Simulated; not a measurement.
The mercury ion Hg+, 79 electrons, occupied as [Xe] 4f14 5d10 6s1. All-electron calculation, scalar-relativistic Kohn-Sham, PBE, spin-polarised, spherical densities, finite nucleus; open shells are filled with parallel spins first (spin-orbit coupling, left out, can overturn this in heavy ions); Fermi nuclear charge, rms radius 5.4648 fm. Program: a radial shooting solver on a logarithmic mesh with Libxc functionals.

Local quantities along the radius. ELF = 1/(1 + alpha^2) is the electron localisation function; alpha = (tau - tau_W)/tau_unif compares the Pauli kinetic energy density with that of the uniform gas (summed over spins); 4 pi r^2 rho is in e/bohr. tau is taken from the large components.

r (bohr),ELF,alpha,4 pi r^2 rho
0.0009833,0.999,0.02259,10.74
0.001333,0.999,0.02472,16.64
0.001806,0.999,0.02814,25.27
0.002428,0.999,0.03347,36.95
0.003291,0.998,0.04259,52.64
0.004425,0.997,0.05820,70.87
0.005997,0.992,0.08875,90.18
0.008062,0.978,0.1510,105.2
0.01093,0.918,0.2991,111.3
0.01481,0.702,0.6513,106.5
0.01991,0.399,1.227,99.00
0.02698,0.357,1.341,104.8
0.03628,0.589,0.8357,129.5
0.04916,0.742,0.5898,150.3
0.06663,0.591,0.8312,137.0
0.08958,0.349,1.367,117.4
0.1214,0.563,0.8802,133.2
0.1632,0.710,0.6398,133.2
0.2212,0.360,1.333,87.63
0.2998,0.444,1.119,82.82
0.4031,0.717,0.6276,89.48
0.5463,0.513,0.9744,52.43
0.7345,0.327,1.433,27.40
0.9954,0.626,0.7731,20.81
1.338,0.605,0.8088,12.75
1.814,0.402,1.219,5.534
2.458,0.272,1.638,1.915
3.305,0.176,2.164,0.4944
4.479,0.072,3.597,0.07132
6.022,0.012,9.142,0.004825

On this mesh the ELF has minima near r = 0.023, 0.090, 0.26, 0.73 bohr, which separate the shells, and maxima near 0.049 (0.74), 0.16 (0.71), 0.40 (0.72), 1.2 (0.66).

Self-consistent cycle (total energy in hartree, residual of the potential): 1: -19603.21259, 1e+01; 2: -19615.54228, 6e+00; 3: -19617.63831, 1e+00; 4: -19617.49897, 8e-01; 5: -19617.58340, 2e-02; 6: -19617.58946, 1e-02; 7: -19617.58953, 4e-03; 8: -19617.58954, 2e-03; 9: -19617.58955, 2e-04; 10: -19617.58955, 9e-05; 11: -19617.58955, 6e-06; 12: -19617.58955, 7e-07; 13: -19617.58955, 4e-08; 14: -19617.58955, 7e-09.

Cost: the calculation behind this needed 0.27 s (wall time) on one thread (processor not recorded).
